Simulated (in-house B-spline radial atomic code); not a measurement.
Radial electron density of Es III (Es2+), [Rn] 5f11. Computed with a B-spline radial code for spherical atoms: Dirac-Kohn-Sham LDA exchange-only, spherical fractional occupations, Fermi nucleus of rms radius 5.85048 fm.

Columns: r (bohr), 4πr²n(r) (electrons per bohr), bar.

```
0.000202    3.915 #
0.000251    5.415 #
0.000313    7.449 ##
 0.00039    10.14 ##
0.000485    13.64 ###
0.000604    18.24 ####
0.000752    24.19 #####
0.000936    31.76 #######
 0.00117    41.47 #########
 0.00145    52.96 ############
 0.00181    67.18 ###############
 0.00225    83.32 ###################
  0.0028    101.2 #######################
 0.00348    119.7 ###########################
 0.00434    137.3 ###############################
  0.0054    151.3 ##################################
 0.00672    159.5 ####################################
 0.00836    160.1 ####################################
  0.0104    153.8 ###################################
   0.013    144.3 #################################
  0.0161    139.3 ###############################
  0.0201    145.6 #################################
   0.025    164.5 #####################################
  0.0311    186.4 ##########################################
  0.0387    194.9 ############################################
  0.0482    181.6 #########################################
    0.06      162 #####################################
  0.0747    163.3 #####################################
   0.093    185.5 ##########################################
   0.116    189.2 ###########################################
   0.144    154.8 ###################################
    0.18      125 ############################
   0.223    135.4 ###############################
   0.278    140.8 ################################
   0.346    103.2 #######################
   0.431    61.87 ##############
   0.537    50.35 ###########
   0.668    47.06 ###########
   0.832    35.65 ########
    1.04    23.75 #####
    1.29    16.03 ####
     1.6    9.891 ##
       2    4.799 #
    2.49     1.77 
    3.09   0.4818 
    3.85  0.08966 
     4.8  0.01139 
    5.97 0.001003
```

On this grid the curve has 4 maxima, near 0.00836, 0.0387, 0.116, 0.278 bohr.

The 6p3/2 radial function P(r) = rR(r), positive near the nucleus, with its small component Q(r) (sign convention: Q ≈ (P' + κP/r)/2c):

```tsv
r (bohr)	P	Q
0.000752	0.0009239	-0.0001732
0.00117	0.002062	-0.0003875
0.00181	0.004504	-0.0008486
0.0028	0.009657	-0.001828
0.00434	0.0202	-0.003853
0.00672	0.04031	-0.007792
0.0104	0.0748	-0.01482
0.0161	0.1232	-0.02561
0.025	0.1641	-0.03798
0.0387	0.1356	-0.04276
0.06	-0.02655	-0.02644
0.093	-0.2166	0.008785
0.144	-0.08703	0.0247
0.223	0.2892	-0.00163
0.346	0.05903	-0.01629
0.537	-0.4614	0.004909
0.832	0.07869	0.008984
1.29	0.8459	-0.002597
2	0.7169	-0.004535
3.09	0.2431	-0.001599
4.8	0.02788	-0.0001789
```

Cost: the run behind this took 4.4 s of wall time on one thread (processor not recorded).
